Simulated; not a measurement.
The einsteinium ion Es5+, configuration [Rn] 5f8.

Calculated with a radial shooting solver on a logarithmic mesh with Libxc functionals: scalar-relativistic Kohn-Sham, PBE, spin-unpolarised, spherical densities, finite nucleus; Fermi nuclear charge, rms radius 5.85 fm (estimated from 0.836 A^(1/3) + 0.57 fm).

Energy parts (eV):
part                       energy
total                  -919449.24
kinetic                1117355.74
electron-nucleus      -2354549.16
Hartree                 332370.41
exchange-correlation    -14626.23

Orbitals (lengths in bohr, moments of r in powers of bohr; r(max) is where P^2 peaks; r(90%) holds 90 % of the orbital's charge):
orbital	occ.	eigenvalue (eV)	<r>	r(90%)	r(max)
1s	2	-139054.7	0.01220	0.0228	0.007065
2s	2	-26816.14	0.05115	0.0802	0.04297
2p	6	-21671.12	0.04873	0.0799	0.03757
3s	2	-6977.380	0.1322	0.195	0.1223
3p	6	-5572.793	0.1382	0.207	0.1269
3d	10	-4487.699	0.1262	0.195	0.1042
4s	2	-1900.972	0.2841	0.406	0.2713
4p	6	-1443.412	0.3093	0.446	0.2936
4d	10	-1030.088	0.3197	0.471	0.2960
4f	14	-609.5352	0.3099	0.476	0.2535
5s	2	-486.5902	0.5773	0.813	0.5530
5p	6	-339.9585	0.6530	0.926	0.6182
5d	10	-198.4663	0.7514	1.09	0.6886
6s	2	-119.1262	1.229	1.73	1.143
6p	6	-81.7095	1.486	2.11	1.359
5f	8	-67.9430	1.016	1.57	0.8263

The highest occupied level is 5f at -67.943 eV. The density falls to 0.001 e/bohr^3 at r = 3.07 bohr. For comparison, the ionisation energy in NIST's Atomic Spectra Database is 71 eV (theoretical). In exact Kohn-Sham theory the highest level is minus the ionisation energy, but local and semilocal functionals leave it too shallow, through self-interaction and a potential that decays too fast; potentials with the right tail come closer. Summed over all electrons, <r^2> = 41.84 bohr^2, which gives a Langevin (diamagnetic) susceptibility term of -33.1 x 10^-6 cm^3/mol. The electron density at the nucleus is 1.256e+07 e/bohr^3 (large components only).

Beside tabulated values, note that spin-unpolarised runs miss the spin-polarisation part of the exchange energy of open shells, and scalar-relativistic runs lack spin-orbit coupling.

The calculation behind this took 0.12 s on one thread (processor not recorded).
